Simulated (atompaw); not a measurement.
V PAW (atompaw): all-electron and pseudo phase curves

* Element: vanadium (V)
* Generator: atompaw 4.2.0.5
* Type: PAW
* Functional: LDA (PW92)
* Relativity: scalar-relativistic
* Frozen core: [Ar]
* Valence charge: 5
* Reference configuration: 3d3 4s1 4p0 (charge +1)
* Partial waves: 4s (bound): rc 2.50 bohr; 4s channel at 0.75 Ry: rc 3.00 bohr; 4p (bound, empty): rc 3.00 bohr; 4p channel at 4.1 Ry: rc 3.00 bohr; 3d (bound): rc 1.30 bohr; 3d channel at 1.7 Ry: rc 1.30 bohr
* Local potential: troulliermartins scheme with l = 3 at -0.5 Ry, radius 3.00 bohr
* Core correction: smooth core density matched at 1.60 bohr
* Augmentation charge: gaussian compensation charge, radius 2.50 bohr; PAW radius 3.00 bohr; waves and projectors: custom polynom2 7 10 vanderbiltortho

The phase is arctan(r·u′/u) with u = r·R(r), unwrapped; energies in Ry, scanned from -3 to 5 Ry. A pole is an energy at which the radial function vanishes at the test radius. The pseudo phase is shifted by a multiple of π to meet the all-electron one at the reference energy, and phase errors are pseudo minus all-electron; the curves can meet again beyond the range given. Levels narrower than the energy grid can be missing from the lists of poles.

```tsv
channel	radius (bohr)	reference energy (Ry)	poles, all-electron	poles, pseudo	unbroken range about the reference energy with phases within 0.05 rad	phase error 1 Ry above the reference energy (rad)
s	3.01	-0.82	0.44	0.44, 2.56	below 2.0	-0.000
p	3.01	-0.52	1.22	1.19	the whole range	-0.004
d	3.01	-0.95	-0.84, 2.55	-0.84, 2.56	below 4.2	+0.005
```

Phases in the s channel:

```
E (Ry)  all-electron  pseudo
 -3.00         1.319   1.318
 -2.76         1.300   1.298
 -2.52         1.275   1.273
 -2.28         1.242   1.241
 -2.04         1.197   1.196
 -1.80         1.130   1.129
 -1.56         1.020   1.019
 -1.32         0.811   0.810
 -1.08         0.340   0.339
 -0.84        -0.491  -0.491
 -0.60        -1.048  -1.049
 -0.36        -1.295  -1.295
 -0.12        -1.422  -1.422
  0.12        -1.500  -1.500
  0.36        -1.555  -1.555
  0.60        -1.598  -1.598
  0.84        -1.634  -1.634
  1.08        -1.669  -1.669
  1.32        -1.703  -1.705
  1.56        -1.740  -1.746
  1.80        -1.784  -1.802
  2.04        -1.840  -1.907
  2.28        -1.918  -2.430
  2.52        -2.040  -4.645
  2.76        -2.259  -4.879
  3.00        -2.705  -5.014
  3.24        -3.435  -5.179
  3.48        -3.979  -5.472
  3.72        -4.244  -6.067
  3.96        -4.384  -6.821
  4.20        -4.468  -7.245
  4.44        -4.524  -7.449
  4.68        -4.565  -7.561
  4.92        -4.596  -7.633
```

Timing: the atompaw run behind this took 1.8 s of wall time on one thread (processor not recorded).
